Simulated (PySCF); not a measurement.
Input for PySCF:
```python
from pyscf import gto, scf

mol = gto.M(
    atom='''
C    -0.02331881    0.51924115   -0.01539977
O     0.03468978   -0.77243926    0.02290917
H    -1.08639489    0.97405626   -0.04951263
H     0.45655976    1.07094605    0.88097598
H     0.49222972    1.01906489   -0.92233812
''',
    basis='pc-2',
    charge=-1,
    verbose=5,
)

mf = scf.RHF(mol)
mf = mf.density_fit(auxbasis='def2-universal-jkfit')
mf.kernel()
```

Estimate the number of basis functions that DF-HF/pc-2 run with PySCF returns for this input.

102

What is the computed nuclear repulsion energy (DF-HF/pc-2)?

34.8661 Eh
